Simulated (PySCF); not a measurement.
Energies: ωB97X-D3(BJ)/ma-def2-TZVP (PySCF, density fitting, integration grid level 2) on PBE0-D3(BJ)/ma-def2-SVP structures. The prefix ma- adds one diffuse s and one diffuse p function on all atoms but H. Zero-point energies come from unscaled PBE0-D3(BJ)/ma-def2-SVP harmonic frequencies.

Task: Rank by electron affinity (adiabatic, 0 K with zero-point energy, eV), lowest first.
A. carbon monosulfide, `[C-]#[S+]` (CS)
B. methanethial, `C=S` (CH2S)
C. aluminum fluoride, `[F][Al]([F])[F]` (AlF3)
D. glyoxal, `O=CC=O` (C2H2O2)
E. 2-chloroacrylonitrile, `C=C(Cl)C#N` (C3H2ClN)
F. `N#C/C=C/C#N` (C4H2N2)

Result: A (0.26), E (0.48), B (0.65), C (1.01), D (1.28), F (1.50).

Others at the same level:
```jsonl
{"molecule": "phosphorous nitride, N#P (NP)", "electron affinity (adiabatic, 0 K with zero-point energy, eV)": "0.30"}
{"molecule": "diboron tetrafluoride, FB(F)B(F)F (B2F4)", "electron affinity (adiabatic, 0 K with zero-point energy, eV)": "0.68"}
{"molecule": "sulfur dioxide, O=S=O (O2S)", "electron affinity (adiabatic, 0 K with zero-point energy, eV)": "1.36"}
```

Time and hardware: 9 timed runs behind this (inputs of 2 to 8 atoms) needed 22 s to 24 min of wall time each (median 4 min), on one thread of various Arm Neoverse processors. The hosts were shared with other jobs, which can slow a run.
